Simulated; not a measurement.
Starting geometry of a relaxation: Cl3Li3, start arrangement: linear chain, atoms in the order Li-Cl-Li-Cl-Li-Cl.

```xyz
6

Li     0.0000     0.0000    -6.0199
Cl     0.0000     0.0000    -3.6119
Li     0.0000     0.0000    -1.2040
Cl     0.0000     0.0000     1.2040
Li     0.0000     0.0000     3.6119
Cl     0.0000     0.0000     6.0199
```
Charge 0, spin multiplicity 1.

Does this structure survive relaxation with PBE0-D3(BJ)/def2-TZVP, restricted as run, and what comes out?

After 6 energy evaluations the energy has fallen by 81.8 kJ/mol and the network of the start is kept, and the end is a linear chain Li–Cl–Li–Cl–Li–Cl. The end point (C∞v): saddle of order 2 or more (40i, 40i, 20i, 20i cm⁻¹; values under 40i may be noise). The lowest imaginary mode moves mainly Li1. The symmetry of the start probably held the run here.
Displaced along the imaginary mode, the structure relaxes by a further 187.0 kJ/mol and now the atoms rearrange to a network that is planar, 6 bonds (3 Cl with 2 neighbours, 3 Li with 2 neighbours). No longer counted as bonds: Li3–Cl4 (2.10 → 4.28 Å). Newly counted as bonds: Li1–Cl4 (6.39 → 2.17 Å), Li3–Cl6 (6.41 → 2.17 Å). The end point (D3h): minimum.

Final geometry:
```xyz
6

Li     0.0000    -0.9024    -1.6999
Cl     0.0000     1.2508    -1.9861
Li     0.0000     1.8918     0.0893
Cl     0.0000    -2.3825    -0.1100
Li     0.0000    -1.0568     1.6108
Cl     0.0000     1.0605     2.0960
```

Bonds are judged by distance (1.2 times the sum of covalent radii, 1.32 for bridging hydrogen, 1.5 where pieces are held stiffly; atoms across a flat four-ring of two O, N, S or halogen bridges, and doubly bridged s-block atoms, are not joined).
